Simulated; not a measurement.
Kinetic energies: the exact non-interacting value of the Kohn-Sham orbitals and orbital-free approximations, as 100 (|E| - |E exact|)/|E exact|, negative where the magnitude is too small. Species: Cn [Rn] 5f14 6d10 7s2; Pb2+ [Hg]; Rf3+ [Rn] 5f14 7s1; Pd [Kr] 4d10; Ra+ [Rn] 7s1. All-electron calculation, non-relativistic Kohn-Sham, exchange-only LDA, spin-polarised, spherical densities, point nucleus. Program: a radial shooting solver on a logarithmic mesh with Libxc functionals. Every spin shell is full or empty, so the densities are truly spherical. Functionals are evaluated on that one density, not self-consistently.

functional            Cn     Pb2+     Rf3+       Pd      Ra+
exact (hartree)  40918.2  19509.7  34317.3  4931.01  23079.3
Thomas-Fermi       -4.13    -4.58    -4.23    -5.43    -4.46
von Weizsacker    -68.42   -64.91   -67.62   -57.33   -65.74
TF + vW           +27.45   +30.51   +28.15   +37.24   +29.80
TF + vW/9          -0.62    -0.68    -0.63    -0.69    -0.66
TF + vW/5          +2.18    +2.44    +2.25    +3.10    +2.39
LC94               +0.04    +0.02    +0.04    +0.06    +0.04
APBEK              +0.05    +0.05    +0.05    +0.12    +0.06
revAPBEK           +0.16    +0.18    +0.17    +0.31    +0.19
Pearson            -0.74    -0.83    -0.76    -0.95    -0.80
LKT               +14.02   +15.75   +14.42   +19.77   +15.35
PG1               +10.89   +12.28   +11.21   +15.55   +11.95
DePristo-Kress     -0.20    -0.20    -0.20    -0.09    -0.19
Ernzerhof          -0.45    -0.47    -0.45    -0.40    -0.46

Time and hardware: 5 timed runs behind this needed 0.15 to 0.26 s of wall time each (median 0.24 s), on one thread (processor not recorded).
